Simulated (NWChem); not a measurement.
```json
[
 {"": "A", "SMILES": "[SiH3][TeH]", "formula": "SiH4Te", "geometry optimised at": "PBE0/def2-SVP"},
 {"": "B", "SMILES": "[OH][Bi]([F])[F]", "formula": "BiHOF2", "geometry optimised at": "PBE-D3(BJ)/def2-SVP"},
 {"": "C", "SMILES": "[OH][Bi]([OH])[OH]", "formula": "BiH3O3", "geometry optimised at": "PBE0/def2-SVP"},
 {"": "D", "SMILES": "[I][InH][I]", "formula": "InHI2", "geometry optimised at": "PBE-D3(BJ)/def2-SVP"}
]
```

Problem. Rank by dipole moment, lowest first, as NWChem gives it at B3LYP/def2-SVP; def2 core potentials past Kr. Flexible species stand in one conformer each, which need not be the lowest.

Solution. A (0.56 D), C (0.86 D), D (1.65 D), B (3.28 D)
